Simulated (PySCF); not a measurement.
# Vertical excitation energies

2,3,3,3-tetrafluoropropene, C3H2F4.
Bonds: C1–C2 (double), C2–F3, C2–C4, C4–F5, C4–F6, C4–F7. Hydrogens: H8, H9 on C1.

Theory: TDDFT wB97X-D/def2-SVPD, vertical, gas phase, core orbitals frozen in the response in PySCF. Geometry: GFN2-xTB; no solvent, vibrations or thermal averaging. Torsions of this conformer, `[CH2:1]=[C:2]([F:3])[C:4]([F:5])([F:6])[F:7]`: C1–C2–C4–F5 -120°.

| state | E (eV) | λ (nm) | f | symmetry | main configurations (H = HOMO, L = LUMO) |
| --- | --- | --- | --- | --- | --- |
| S1 | 7.58 | 163.5 | 0.361 | A′ | H→L (97%) |
| S2 | 8.36 | 148.2 | 0.046 | A″ | H→L+1 (73%), H→L+3 (9%), H→L+2 (8%) |
| S3 | 8.70 | 142.6 | 0.0006 | – | H-1→L (75%), H→L+2 (12%) |
| S4 | 8.77 | 141.4 | 0.015 | A″ | H→L+2 (40%), H-1→L (20%), H→L+1 (17%) |
| S5 | 9.52 | 130.3 | 0.0003 | – | H-3→L (82%), H-5→L (8%) |
| S6 | 9.86 | 125.8 | 0.0019 | – | H→L+4 (60%), H→L+3 (21%), H→L+2 (10%) |
| S7 | 10.08 | 123.0 | 0.0031 | A″ | H→L+3 (52%), H→L+2 (22%), H→L+6 (8%) |
| S8 | 10.49 | 118.2 | 0.0045 | A′ | H-2→L (95%) |

Triplets (Tamm–Dancoff): T1 4.49 eV, H→L (97%); T2 8.11 eV, H→L+1 (43%), H→L+2 (21%), H→L+4 (16%); T3 8.27 eV, H-1→L (95%).

The lowest singlet comes at 163 nm (732 kJ/mol) in the vacuum ultraviolet; it is strong; its leading configuration is HOMO→LUMO (97%). The lowest level is also the most intense of those listed (f = 0.361). Löwdin shares by element: HOMO carbon 71% or more, fluorine 16% or more; LUMO carbon 67% or more, hydrogen 7% or more, fluorine 6% or more (atoms not listed hold the other 20%). The oscillator strengths of these states sum to 0.432; summed over the whole spectrum of an exact calculation they would give the number of electrons, 56 (Thomas–Reiche–Kuhn). Of the 8 states listed, 3 reach f = 0.01 and 1 stays under 0.0005. Weighted by f, the mean energy of these states is 7.77 eV. No computed singlet lies in the visible range (380 to 750 nm); the lowest, at 163 nm, stands 4.32 eV above its violet end (3.26 eV). Symmetry labels in Cs follow from the direction of the transition dipole and are given only for states with f of 0.002 or more. Singlets were solved by full linear response, triplets in the Tamm–Dancoff approximation.

The TDDFT wB97X-D/def2-SVPD run behind this (9 atoms in its input) needed 30 s on one thread (processor not recorded).
